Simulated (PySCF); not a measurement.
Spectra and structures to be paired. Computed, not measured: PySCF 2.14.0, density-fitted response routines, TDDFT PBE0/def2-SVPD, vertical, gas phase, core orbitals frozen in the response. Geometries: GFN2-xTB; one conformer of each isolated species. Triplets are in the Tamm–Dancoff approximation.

A. `N#C[C@@]([SiH3])(C=O)C(N)=O`
B. `C=C(C)C(F)=C(F)F`
C. `CC[C@@H]1OC(=O)O[C@@H]1F`

Lowest singlet levels (six at most, fewer where fewer were computed) with oscillator strengths:

1. 213 nm (f 0.574); 199 nm (f 0.000); 187 nm (f 0.001); 180 nm (f 0.026); 173 nm (f 0.021); 157 nm (f 0.001); T1 3.23 eV
2. 174 nm (f 0.000); 149 nm (f 0.007); 148 nm (f 0.053); 143 nm (f 0.130); 139 nm (f 0.046); 138 nm (f 0.050); T1 6.64 eV
3. 289 nm (f 0.000); 225 nm (f 0.004); 215 nm (f 0.003); 207 nm (f 0.011); 202 nm (f 0.013); 191 nm (f 0.035); T1 3.69 eV

Question: Which spectrum belongs to which structure?

Answer: 1 = B, 2 = C, 3 = A.
- A: S1 at 4.28 eV, HOMO→LUMO (78%), HOMO-1→LUMO (12%); Löwdin shares by element: HOMO oxygen 56%, carbon 19% or more (atoms not listed hold the other 25%); LUMO carbon 45% or more, oxygen 31% or more, silicon 6% (atoms not listed hold the other 17%); HOMO -8.21 and LUMO -1.88 eV.
- B: S1 at 5.83 eV, HOMO→LUMO (96%); Löwdin shares by element: HOMO carbon 75% or more (atoms not listed hold the other 25%); LUMO carbon 76% or more (atoms not listed hold the other 24%); HOMO -6.97 and LUMO -1.02 eV; point group Cs, 1 of its 6 listed states under f = 0.0005.
- C: S1 at 7.14 eV, HOMO→LUMO+1 (60%), HOMO→LUMO (24%), HOMO→LUMO+3 (11%); Löwdin shares by element: HOMO oxygen 83%, carbon 10% or more; LUMO carbon 33% or more, hydrogen 13% or more (atoms not listed hold the other 54%); HOMO -9.09 and LUMO 0.18 eV.

Time and hardware: 3 timed runs behind this (TDDFT PBE0/def2-SVPD; inputs of 13 to 16 atoms) took 15 to 58 s of wall time each, on one thread of various AMD EPYC and Arm Neoverse processors. The hosts were shared with other jobs.
